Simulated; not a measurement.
Task: Isoelectronic series with 59 electrons, each ion in its NIST ground configuration. Calculated with a radial shooting solver on a logarithmic mesh with Libxc functionals: scalar-relativistic Kohn-Sham, LDA (Slater exchange, Perdew-Wang correlation), spin-polarised, spherical densities, finite nucleus; open shells are filled with parallel spins first (spin-orbit coupling, left out, can overturn this in heavy ions); Fermi nuclear charge, rms radius of each element as measured or else 0.836 A^(1/3) + 0.57 fm. Total energies (hartree) and mean radii <r> (bohr):

ion         configuration  E (hartree)  4f down   4f up  4d down
W15+   [Kr] 4d10 4f11 5s2  -16052.5298   0.5320  0.5299   0.4981
Au20+  [Kr] 4d10 4f12 5s1  -18840.4288   0.4552  0.4554   0.4457
Po25+      [Kr] 4d10 4f13  -21906.0115   0.4011  0.4008   0.4034
Ac30+      [Kr] 4d10 4f13  -25261.6019   0.3565  0.3563   0.3664
Es40+      [Kr] 4d10 4f13  -32926.2426   0.2932  0.2931   0.3093

Estimate the row of Pu35+ ([Kr] 4d10 4f13).

Result: E (hartree) -28926.4498; 4f down 0.3215; 4f up 0.3214; 4d down 0.3355.

Cost: 6 timed runs behind this took 0.25 to 0.29 s of wall time each (median 0.26 s), on one thread (processor not recorded).
